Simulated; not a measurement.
Harmonic frequencies (cm⁻¹) at PBE0-D4/def2-TZVP from the program: 62, 87, 93, 97, 152, 266, 269, 290, 434, 628, 713, 1124, 1177, 1205, 1478, 1492, 1499, 2703, 3015, 3084, 3092.

Each molecule was computed in one conformer, which needn't be the lowest.

Which molecule is it?
A. `O=C=[N][Ga]([N]=C=O)[N]=C=O`
B. `[NH2][Ga]([NH2])[F]`
C. `C[Se][GaH2]`
D. `C[O][Ga]([SH])[Br]`

D.

Wall-clock times of runs on species here: PBE0-D4/def2-TZVP vibrational analysis (4 runs), 91 s to 3.5 min each. They ran on 2 to 4 threads of various AMD EPYC, Arm Neoverse and Intel Xeon processors, plus one NVIDIA H100 GPU for 2 of the runs. Shared hosts and GPUs; development build.
